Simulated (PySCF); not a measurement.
C5H5F, SMILES C=CC=C=CF. Heavy atoms are numbered as in [CH2:1]=[CH:2][CH:3]=[C:4]=[CH:5][F:6]. Hydrogens are named by the atom that carries them.

The structure is a stationary point at B3LYP-D3(BJ)/def2-SVP. This is a generated structure with no PubChem entry under its InChIKey; it may be hypothetical. The values are those of a single conformer.

All values below come from PBE/def2-TZVP (PySCF).

ESP charges are fitted to the potential on shells at 1.4 to 2.0 van der Waals radii. Atomic charges (e), one atom of each kind:

| atom | Löwdin | ESP fit | Mulliken | meta-Löwdin |
|---|---|---|---|---|
| C1 (CH2) | ? | -0.51 | -0.25 | -0.25 |
| C2 (CH) | -0.18 | 0.03 | -0.05 | -0.09 |
| C3 (CH) | -0.14 | -0.13 | -0.13 | -0.11 |
| C4 | ? | -0.06 | -0.01 | -0.06 |
| C5 (CH) | ? | -0.09 | 0.00 | 0.11 |
| F6 | ? | -0.09 | -0.15 | -0.24 |
| H on C1 | ? | 0.21 | 0.12 | 0.12 |
| H on C2 | 0.15 | 0.13 | 0.11 | 0.13 |
| H on C3 | 0.16 | 0.16 | 0.12 | 0.14 |
| H on C5 | 0.13 | 0.16 | 0.12 | 0.14 |

Complete the blanks. (Estimate from the structure and the level; the computed values follow.)


- C1 (CH2), Löwdin: -0.19
- C4, Löwdin: -0.07
- C5 (CH), Löwdin: -0.30
- F6, Löwdin: 0.18
- H on C1, Löwdin: 0.13

Computed Mayer and Wiberg (Löwdin basis) orders of the bonds:
| bond | Mayer | Wiberg |
|---|---|---|
| C1–C2 | 1.84 | 2.09 |
| C2–C3 | 1.09 | 1.30 |
| C3–C4 | 1.84 | 1.94 |
| C4–C5 | 1.83 | 2.08 |
| C5–F6 | 1.14 | 1.75 |
